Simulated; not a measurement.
Reactions of CH4BF2N, SMILES `NBC(F)F`.

Isolated molecules relaxed with PBE0-D4/def2-TZVP; ΔE leaves out vibrations. CCSD(T)/CBS adds triple-zeta CCSD(T) − MP2 to the extrapolated MP2 energy (def2 sets, frozen cores). This one scheme is used for every species, atoms too. Functionals use def2-TZVPP. Open shells (•) are unrestricted, without spin–orbit coupling. Spin–orbit coupling would lower the free atoms: a little for B, C, F. For Mg outer-core shells are correlated without core-valence functions, so the limit isn't a true one: a few kJ/mol of doubt a bond, and 10 to 20 or more in all where bonds break to atoms. Each species was taken in one conformer, which may not be the lowest. Close contacts that the SMILES don't draw, and that count in the energies: Al···F 1.96 Å in `F[CH](F)[AlH2]`.

```tsv
reaction	CCSD(T)/CBS(def2) (kcal/mol)
`NBC(F)F` + `C=C[SiH3]` → `C=C[SiH2]BN` + `FCF`	?
`NBC(F)F` + H₂ → `NBCF` + H–F	-20.2
`NBC(F)F` + `[MgH][N]([SiH3])[SiH3]` → `BC(F)F` + `[NH2][Mg][N]([SiH3])[SiH3]`	?
`NBC(F)F` → `NBF` + `[CH]F`	50.1
`NBC(F)F` + H₂ → `BC(F)F` + NH₃	34.3
`NBC(F)F` + `[AlH3]` → `F[CH](F)[AlH2]` + `BN`	5.8
`NBC(F)F` + `CCN` → `CCNBN` + `FCF`	-23.7
`NBC(F)F` → `F[C]F` + `BN`	64.0
`NBC(F)F` + `OC(F)CF` → `FCC(F)OC(F)F` + `BN`	?
`NBC(F)F` → B• + C• + 2 F• + 4 H• + N•	822.7
```

Fill in the missing values. (Best estimate.)

The calculation gave: `NBC(F)F` + `C=C[SiH3]` → `C=C[SiH2]BN` + `FCF`: +3.6 kcal/mol; `NBC(F)F` + `[MgH][N]([SiH3])[SiH3]` → `BC(F)F` + `[NH2][Mg][N]([SiH3])[SiH3]`: +25.1 kcal/mol; `NBC(F)F` + `OC(F)CF` → `FCC(F)OC(F)F` + `BN`: +6.5 kcal/mol.

Largest T1 diagnostic: 0.018, for `[CH]F`.

Wall-clock times of runs on species here (2 to 14 atoms): PBE0-D4/def2-TZVPP single point (21 runs), 0.05 to 23 s each on 2 to 4 threads, plus one NVIDIA H100 GPU for one of the runs; PBE0-D4/def2-TZVP vibrational analysis (18 runs), 0.15 s to 4.4 min each on 2 to 4 threads, plus one NVIDIA H100 GPU for one of the runs. They ran on various AMD EPYC and Arm Neoverse processors (where recorded). Some hosts and some GPUs were shared, and the program was a development build.
